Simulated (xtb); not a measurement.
xtb input (GFN1-xTB):

```bash
xtb mol.xyz --gfn 1 --sp --chrg 0 --uhf 0
```
mol.xyz:
```
21

C      3.03356566     0.71320061    -0.11982009
C      2.00828865    -0.33271261     0.33359930
C      0.64032362     0.25274377     0.51238167
C     -0.47388380    -0.01171371    -0.17337540
C     -0.56003100    -1.00341549    -1.30085203
C     -1.76356832     0.69655719     0.16261474
C     -2.86071932    -0.23391304     0.69254179
H      4.03398493     0.28155499    -0.19102678
H      3.07752925     1.54824001     0.58298325
H      2.76554838     1.11838873    -1.09735132
H      2.33813594    -0.75715488     1.28848176
H      1.99321631    -1.16073429    -0.37579286
H      0.57291241     1.00457346     1.29647777
H     -1.16199058    -1.87178906    -1.01925490
H      0.41413952    -1.36679313    -1.61971147
H     -1.05122678    -0.55047675    -2.16722678
H     -1.56288942     1.47422585     0.90253349
H     -2.13714497     1.20473963    -0.73433519
H     -3.14629054    -0.98411949    -0.04641151
H     -3.75757099     0.33278748     0.94941289
H     -2.52220639    -0.75792310     1.58868203
```

Output:

```
           -------------------------------------------------
          |                Calculation Setup                |
           -------------------------------------------------

           -------------------------------------------------
          |                 G F N 1 - x T B                 |
           -------------------------------------------------

        Reference                      10.1021/acs.jctc.7b00118
      * Hamiltonian:
        H0-scaling (s, p, d)           1.850000    2.250000    2.000000
        zeta-weighting                 0.000000
      * Dispersion:
        s8                             2.400000
        a1                             0.630000
        a2                             5.000000
        s9                             0.000000
      * Repulsion:
        kExp                           1.500000
        rExp                           1.000000
      * Coulomb:
        alpha                          2.000000
        third order                    atomic
        anisotropic                    false
      * Halogen bond correction:
        rad-scale                      1.300000
        damping                        0.440000

          ...................................................
          :                      SETUP                      :
          :.................................................:
          :  # basis functions                  56          :
          :  # atomic orbitals                  56          :
          :  # shells                           42          :
          :  # electrons                        42          :
          :  # halogen bonds                     0          :
          :  max. iterations                   250          :
          :  Hamiltonian                  GFN1-xTB          :
          :  restarted?                      false          :
          :  GBSA solvation                  false          :
          :  PC potential                    false          :
          :  electronic temp.          300.0000000     K    :
          :  accuracy                    1.0000000          :
          :  -> integral cutoff          0.2500000E+02      :
          :  -> integral neglect         0.1000000E-07      :
          :  -> SCF convergence          0.1000000E-05 Eh   :
          :  -> wf. convergence          0.2000000E-04 e    :
          :  Broyden damping             0.4000000          :
          :  net charge                          0          :
          :  unpaired electrons                  0          :
          ...................................................

 iter      E             dE          RMSdq      gap      omega  full diag
   1    -22.6494574 -0.226495E+02  0.809E+00    5.02       0.0  T
   2    -22.6799579 -0.305005E-01  0.492E+00    4.97       1.0  T
   3    -22.6796637  0.294242E-03  0.607E-01    4.98       1.0  T
   4    -22.6823479 -0.268427E-02  0.151E-01    4.96       1.0  T
   5    -22.6826050 -0.257012E-03  0.123E-02    4.97       1.8  T
   6    -22.6826066 -0.165665E-05  0.226E-03    4.97       9.7  T
   7    -22.6826066 -0.293499E-07  0.314E-04    4.97      69.4  T
   8    -22.6826066 -0.895632E-09  0.603E-05    4.97     362.1  T
   9    -22.6826066 -0.140652E-10  0.987E-06    4.97    2209.9  T

   *** convergence criteria satisfied after 9 iterations ***

         #    Occupation            Energy/Eh            Energy/eV
      -------------------------------------------------------------
         1        2.0000           -0.6551525             -17.8276
       ...           ...                  ...                  ...
        15        2.0000           -0.4981530             -13.5554
        16        2.0000           -0.4909031             -13.3582
        17        2.0000           -0.4893489             -13.3159
        18        2.0000           -0.4757036             -12.9446
        19        2.0000           -0.4678062             -12.7297
        20        2.0000           -0.4566374             -12.4257
        21        2.0000           -0.4125649             -11.2265 (HOMO)
        22                         -0.2299981              -6.2586 (LUMO)
        23                         -0.1348499              -3.6695
        24                         -0.1224597              -3.3323
        25                         -0.1206289              -3.2825
        26                         -0.1118971              -3.0449
       ...                                ...                  ...
        56                          0.6132195              16.6866
      -------------------------------------------------------------
                  HL-Gap            0.1825668 Eh            4.9679 eV
             Fermi-level           -0.3212815 Eh           -8.7425 eV

 SCC (total)                   0 d,  0 h,  0 min,  0.018 sec
 SCC setup                      ...        0 min,  0.000 sec (  0.688%)
 Dispersion                     ...        0 min,  0.000 sec (  0.427%)
 classical contributions        ...        0 min,  0.000 sec (  0.184%)
 integral evaluation            ...        0 min,  0.005 sec ( 24.607%)
 iterations                     ...        0 min,  0.004 sec ( 21.110%)
 molecular gradient             ...        0 min,  0.010 sec ( 52.170%)
 printout                       ...        0 min,  0.000 sec (  0.735%)

         :::::::::::::::::::::::::::::::::::::::::::::::::::::
         ::                     SUMMARY                     ::
         :::::::::::::::::::::::::::::::::::::::::::::::::::::
         :: total energy             -22.347670874306 Eh    ::
         :: gradient norm              0.016462716980 Eh/a0 ::
         :: HOMO-LUMO gap              4.967895475785 eV    ::
         ::.................................................::
         :: SCC energy               -22.682606643128 Eh    ::
         :: -> electrostatic           0.000524638095 Eh    ::
         :: repulsion energy           0.343062313852 Eh    ::
         :: dispersion energy         -0.008126545031 Eh    ::
         :: halogen bond corr.         0.000000000000 Eh    ::
         :: add. restraining           0.000000000000 Eh    ::
         :: total charge              -0.000000000000 e     ::
         :::::::::::::::::::::::::::::::::::::::::::::::::::::

           -------------------------------------------------
          |                Property Printout                |
           -------------------------------------------------

    * Orbital Energies and Occupations

         #    Occupation            Energy/Eh            Energy/eV
      -------------------------------------------------------------
         1        2.0000           -0.6551525             -17.8276
       ...           ...                  ...                  ...
         9        2.0000           -0.5513469             -15.0029
        10        2.0000           -0.5352968             -14.5662
        11        2.0000           -0.5295289             -14.4092
        12        2.0000           -0.5272473             -14.3471
        13        2.0000           -0.5107142             -13.8972
        14        2.0000           -0.5058334             -13.7644
        15        2.0000           -0.4981530             -13.5554
        16        2.0000           -0.4909031             -13.3582
        17        2.0000           -0.4893489             -13.3159
        18        2.0000           -0.4757036             -12.9446
        19        2.0000           -0.4678062             -12.7297
        20        2.0000           -0.4566374             -12.4257
        21        2.0000           -0.4125649             -11.2265 (HOMO)
        22                         -0.2299981              -6.2586 (LUMO)
        23                         -0.1348499              -3.6695
        24                         -0.1224597              -3.3323
        25                         -0.1206289              -3.2825
        26                         -0.1118971              -3.0449
        27                         -0.1013413              -2.7576
        28                         -0.0893993              -2.4327
        29                         -0.0819008              -2.2286
        30                         -0.0635314              -1.7288
        31                         -0.0597620              -1.6262
        32                         -0.0550095              -1.4969
       ...                                ...                  ...
        56                          0.6132195              16.6866
      -------------------------------------------------------------
                  HL-Gap            0.1825668 Eh            4.9679 eV
             Fermi-level           -0.3212815 Eh           -8.7425 eV

  Mulliken/CM5 charges         n(s)   n(p)   n(d)
     1C    -0.08148 -0.23169   1.007  3.074  0.000
     2C    -0.03248 -0.14119   1.021  3.011  0.000
     3C    -0.06887 -0.12876   1.065  3.004  0.000
     4C    -0.00218 -0.02648   1.090  2.912  0.000
     5C    -0.09021 -0.23562   1.005  3.085  0.000
     6C    -0.04225 -0.14915   1.028  3.014  0.000
     7C    -0.08172 -0.23218   1.007  3.075  0.000
     8H     0.02743  0.07834   0.973  0.000  0.000
     9H     0.02761  0.07916   0.972  0.000  0.000
    10H     0.02718  0.07888   0.973  0.000  0.000
    11H     0.02730  0.08186   0.973  0.000  0.000
    12H     0.02410  0.08040   0.976  0.000  0.000
    13H     0.02368  0.08095   0.976  0.000  0.000
    14H     0.03560  0.08780   0.964  0.000  0.000
    15H     0.03376  0.08711   0.966  0.000  0.000
    16H     0.03344  0.08548   0.967  0.000  0.000
    17H     0.02684  0.08288   0.973  0.000  0.000
    18H     0.02790  0.08298   0.972  0.000  0.000
    19H     0.02744  0.07949   0.973  0.000  0.000
    20H     0.02863  0.07965   0.971  0.000  0.000
    21H     0.02830  0.08007   0.972  0.000  0.000

Wiberg/Mayer (AO) data.
largest (>0.10) Wiberg bond orders for each atom

 ---------------------------------------------------------------------------
     #   Z sym  total        # sym  WBO       # sym  WBO       # sym  WBO
 ---------------------------------------------------------------------------
     1   6 C    3.996 --     2 C    1.002    10 H    0.989     9 H    0.988
                             8 H    0.987
     2   6 C    3.998 --     3 C    1.022     1 C    1.002    12 H    0.973
                            11 H    0.968
     3   6 C    3.991 --     4 C    1.887     2 C    1.022    13 H    0.968
     4   6 C    3.987 --     3 C    1.887     5 C    1.022     6 C    1.008
     5   6 C    3.997 --     4 C    1.022    15 H    0.978    16 H    0.977
                            14 H    0.971
     6   6 C    3.997 --     4 C    1.008     7 C    1.004    17 H    0.977
                            18 H    0.969
     7   6 C    3.996 --     6 C    1.004    21 H    0.988    20 H    0.987
                            19 H    0.987
     8   1 H    1.005 --     1 C    0.987
     9   1 H    1.005 --     1 C    0.988
    10   1 H    1.007 --     1 C    0.989
    11   1 H    1.010 --     2 C    0.968
    12   1 H    1.009 --     2 C    0.973
    13   1 H    1.003 --     3 C    0.968
    14   1 H    1.007 --     5 C    0.971
    15   1 H    1.007 --     5 C    0.978
    16   1 H    1.005 --     5 C    0.977
    17   1 H    1.007 --     6 C    0.977
    18   1 H    1.007 --     6 C    0.969
    19   1 H    1.006 --     7 C    0.987
    20   1 H    1.005 --     7 C    0.987
    21   1 H    1.005 --     7 C    0.988
 ---------------------------------------------------------------------------

Topologies differ in total number of bonds
Writing topology from bond orders to xtbtopo.mol

 dipole moment from electron density (au)
     X       Y       Z
  -0.0787  -0.0469  -0.0726  total (Debye):    0.297

           -------------------------------------------------
          | TOTAL ENERGY              -22.347670874306 Eh   |
Note: The following floating-point exceptions are signalling: IEEE_DENORMAL
normal termination of xtb
          | GRADIENT NORM               0.016462716980 Eh/α |
          | HOMO-LUMO GAP               4.967895475785 eV   |
           -------------------------------------------------

------------------------------------------------------------------------
------------------------------------------------------------------------
 total:
 SCF:
```
